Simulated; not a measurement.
An input meant for the cluster Au3O⁺ (charge 1, singlet).

```yaml
crystal:
  periodic: [false, false, false]
  atoms:
    - {symbol: Au, position_ang: [-1.510276, -1.046106, 0.362237]}
    - {symbol: Au, position_ang: [1.557566, -0.840290, -0.607922]}
    - {symbol: Au, position_ang: [-0.224124, 1.828201, -0.330535]}
    - {symbol: O, position_ang: [0.176834, 0.058195, 0.576220]}
basis:
  gaussian: {orbitals: def2-SVPD}
total_charge: 1
hamiltonian: {xc: {name: M06-2X}, dispersion: d3bj}
scf: {omitted_lower_state_checks: [starts]}
output: {forces: true}
```

```sh
$ dft run in.yaml --threads 4 --pin off --events-out ev --progress --plain --max-ram 3916MiB
```

Shortened log:

```
Error: YAML parse error: error: line 11 column 19: hamiltonian.xc: no functional is named "M06-2X"; the names, which are not case-sensitive, are SVWN5, SPW92, PBE, PBE0, PBEsol, revPBE, revPBE0, RPBE, rPW86-PBE, HSE06, wPBEh, LC-wPBE, HISS, HF, BLYP, B3LYP, B3LYP5, BHLYP, CAM-B3LYP, r2SCAN, r2SCANh, r2SCAN0, r2SCAN50, B97, wB97, wB97X, wB97X-V, B97M-V, wB97M-V, B2PLYP, B2GP-PLYP, PBE0-DH, PBE-QIDH
 9 |   gaussian: {orbitals: def2-SVPD}
10 | total_charge: 1
11 | hamiltonian: {xc: {name: M06-2X}, dispersion: d3bj}
12 | scf: {omitted_lower_state_checks: [starts]}
13 | output: {forces: true}
```

Task: What is wrong with this run?

Result: The method's name isn't one that the program takes here. The program refused the input.

Cost: the run behind this (4 atoms in its input) lasted 0.05 s of wall time on 4 threads of Arm Neoverse V2. The host was shared, so the time is rough. The program was a development build.
